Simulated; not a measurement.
Reaction (formal exchange of groups at the Si–S bond): `C=CS[SiH2]N` + `[CH3][Ga]([F])[SiH3]` → `N[SiH2][Ga]([F])[SiH3]` + `C=CSC`

Isolated molecules relaxed with PBE0-D4/def2-TZVP; ΔE leaves out vibrations. CCSD(T)/CBS adds triple-zeta CCSD(T) − MP2 to the extrapolated MP2 energy (def2 sets, frozen cores). DFT in def2-TZVPP. For Ga outer-core shells are correlated without core-valence functions, which leaves a few kJ/mol of doubt a bond. Scalar relativity is left out up to krypton. Each species was taken in one conformer, which may not be the lowest.

`C=CS[SiH2]N`:

Cartesian coordinates in Å:
```
C -2.495 0.588 0.385
C -1.335 -0.012 0.621
S 0.077 0.820 1.257
Si 1.619 -0.328 0.303
N 1.847 -0.143 -1.382
H -3.352 0.011 0.055
H -2.628 1.654 0.524
H -1.228 -1.085 0.480
H 1.291 -1.759 0.522
H 2.844 0.113 1.009
H 1.218 -0.605 -2.019
H 2.142 0.746 -1.755
```

`[CH3][Ga]([F])[SiH3]`:

Cartesian coordinates in Å:
```
C 0.836 -1.237 1.345
Ga 0.548 -0.193 -0.286
F 1.856 -0.386 -1.467
Si -1.192 1.294 -1.037
H 1.536 -2.051 1.150
H -0.100 -1.645 1.730
H 1.263 -0.594 2.120
H -0.786 2.056 -2.245
H -2.413 0.502 -1.356
H -1.548 2.254 0.045
```

`N[SiH2][Ga]([F])[SiH3]`:

Z-matrix (Å, degrees):
```
Si
Ga 1 2.437
N 1 1.727 2 116.4
H 1 1.489 2 108.0 3 -121.0
H 1 1.489 2 107.7 3 121.1
Si 2 2.427 1 134.5 3 -2.1
F 2 1.775 1 113.6 3 176.9
H 3 1.007 1 119.7 2 -72.9
H 3 1.007 1 119.9 2 69.9
H 6 1.491 2 110.2 1 -42.1
H 6 1.487 2 112.9 1 -163.8
H 6 1.491 2 109.3 1 75.3
```

`C=CSC`:

Z-matrix (Å, degrees):
```
C
S 1 1.798
H 1 1.091 2 110.9
H 1 1.090 2 111.4 3 123.0
H 1 1.090 2 106.7 3 -118.1
C 2 1.743 1 100.4 3 -56.8
C 6 1.328 2 124.2 1 -158.2
H 6 1.087 2 115.0 1 25.2
H 7 1.083 6 120.4 2 -175.1
H 7 1.084 6 122.0 2 4.0
```

Problem. Is it downhill or uphill in electronic energy at CCSD(T)/CBS, and by how much? (An estimate is asked.)

Solution. The program gave: Uphill: ΔE = +107.6 kJ/mol.

Problem. What do these levels give: ωB97M-V, B2PLYP, PBE, PBE0, HF/def2-QZVPP, HF/CBS(def2)? (Best estimate.)

Solution. The calculation gave: ωB97M-V 105.8, B2PLYP 102.9, PBE 88.3, PBE0 94.8, HF/def2-QZVPP 103.0, HF/CBS(def2) 102.9 kJ/mol.

Largest T1 diagnostic among the species: 0.014.

From PBE to PBE0 (25 % exact exchange), in def2-TZVPP and without D4, ΔE moves by +6.4 kJ/mol. In def2-TZVPP, CCSD(T) changes the Hartree–Fock value by +3.3 kJ/mol (the triples alone add +0.6 kJ/mol) and MP2 changes it by +14.0 kJ/mol.

Wall times of runs on species here (10 to 12 atoms): PBE0-D4/def2-TZVPP single point (4 runs), 3.2 to 9 s each on 2 to 4 threads, plus one NVIDIA H100 GPU for one of the runs; wB97M-V/def2-TZVPP single point (4 runs), 11 to 18 s each on 2 to 4 threads, plus one NVIDIA H100 GPU for one of the runs; PBE0-D4/def2-TZVP relaxation (4 runs), 19 to 67 s each on 2 to 4 threads, plus one NVIDIA H100 GPU for one of the runs; PBE0-D4/def2-TZVP vibrational analysis (2 runs), 2.2 to 3 min each on 2 to 4 threads. They ran on AMD EPYC 7R13 or Arm Neoverse V1 (where recorded). Some hosts and some GPUs were shared, so the times are rough. The program was a development build.
